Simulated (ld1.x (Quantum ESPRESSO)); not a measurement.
Logarithmic derivatives: nitrogen, PAW

N (Z = 7), PAW, made with ld1.x (Quantum ESPRESSO) 7.5 (LDA (PZ), scalar-relativistic). Core [He], reference 2s2 2p3. Waves: 2s (bound): rcut 0.60, rcutus 0.75 bohr; 2s channel at -0.4 Ry: rcut 0.60, rcutus 0.75 bohr; 2p (bound): rcut 1.75, rcutus 2.40 bohr; 2p channel at 0.15 Ry: rcut 1.75, rcutus 2.40 bohr. Local part: all-electron potential smoothed inside 0.95 bohr (lloc = -1). Core correction: Bessel-smoothed model core, default radius (core density twice the valence density). Augmentation charge: BG, radius 0.60 bohr.

The phase is arctan(r·u′/u) with u = r·R(r), unwrapped; energies in Ry, scanned from -3 to 5 Ry. A pole is an energy at which the radial function vanishes at the test radius. The pseudo phase is shifted by a multiple of π to meet the all-electron one at the reference energy, and phase errors are pseudo minus all-electron; the curves can meet again beyond the range given. Levels narrower than the energy grid can be missing from the lists of poles.

| channel | radius (bohr) | reference energy (Ry) | poles, all-electron | poles, pseudo | unbroken range about the reference energy with phases within 0.05 rad | phase error 1 Ry above the reference energy (rad) |
| --- | --- | --- | --- | --- | --- | --- |
| s | 2.61 | -1.35 | -1.16, 4.19 | -1.16, 4.20 | the whole range | +0.000 |
| p | 2.61 | -0.53 | -0.27, 4.22 | -0.27, 0.83 | below 0.6 | -0.017 |

The ghost test of this file was not conclusive. Its overlap operator is not positive definite in a basis up to 400 Ry (lowest eigenvalue p -0.08), so the file is unfit for use: the generalised eigenproblem breaks down once the basis is large enough, and its test numbers describe a broken file.

Phases in the s channel:

```
E (Ry)  all-electron  pseudo
 -3.00         1.317   1.317
 -2.76         1.299   1.299
 -2.52         1.275   1.275
 -2.28         1.241   1.241
 -2.04         1.185   1.185
 -1.80         1.061   1.061
 -1.56         0.498   0.498
 -1.32        -1.317  -1.317
 -1.08        -1.632  -1.632
 -0.84        -1.735  -1.735
 -0.60        -1.799  -1.799
 -0.36        -1.852  -1.852
 -0.12        -1.908  -1.908
  0.12        -1.973  -1.973
  0.36        -2.059  -2.059
  0.60        -2.183  -2.182
  0.84        -2.378  -2.377
  1.08        -2.706  -2.705
  1.32        -3.208  -3.206
  1.56        -3.721  -3.719
  1.80        -4.063  -4.062
  2.04        -4.265  -4.264
  2.28        -4.391  -4.390
  2.52        -4.474  -4.474
  2.76        -4.534  -4.534
  3.00        -4.580  -4.579
  3.24        -4.616  -4.615
  3.48        -4.646  -4.645
  3.72        -4.671  -4.670
  3.96        -4.693  -4.693
  4.20        -4.713  -4.713
  4.44        -4.732  -4.731
  4.68        -4.750  -4.749
  4.92        -4.768  -4.767
```

The run behind this took 2.6 s of wall time on one thread (processor not recorded).
